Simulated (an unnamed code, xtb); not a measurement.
One start relaxed at several levels (xtb for GFN2-xTB, else the unnamed code in def2-TZVP; the unnamed code runs unrestricted): BF4, start shape: tetrahedral.

```xyz
5

B      0.0000     0.0000     0.0000
F      0.4537     0.9618     1.0124
F     -0.2243     0.6978    -1.2722
F     -1.2531    -0.6233     0.4440
F      1.0237    -1.0364    -0.1840
```
Charge 0, spin multiplicity 2.

The start has about Td symmetry, which a relaxation tends to keep; saddle points are then followed down their imaginary modes, and whether a run stops on one can hang on numerical noise. Bonds are judged by distance (1.2 times the sum of covalent radii, 1.32 for bridging hydrogen, 1.5 where pieces are held stiffly; atoms across a flat four-ring of two O, N, S or halogen bridges, and doubly bridged s-block atoms, are not joined).

The multiplicity alone is fixed; the levels may sit in different spatial states.

| level | first stationary point | lowering from it (kcal/mol) | final structure | point group | B–F bonds (Å) | lowest mode (cm⁻¹) | rough cost (core-s, shared machine) |
|---|---|---|---|---|---|---|---|
| GFN2-xTB | saddle of order 2, 137i, 137i cm⁻¹ | 0.1 | same bonds, tetrahedral | D2d | 1.381 | 236 | - |
| PBE-D3(BJ) | minimum | 0.0 | same bonds, tetrahedral | D2d | 1.405 | 231 | 100 |

GFN2-xTB: This xTB method has no spin polarisation; the multiplicity only sets the occupations.
PBE-D3(BJ): At the end point <S²> = 0.75.
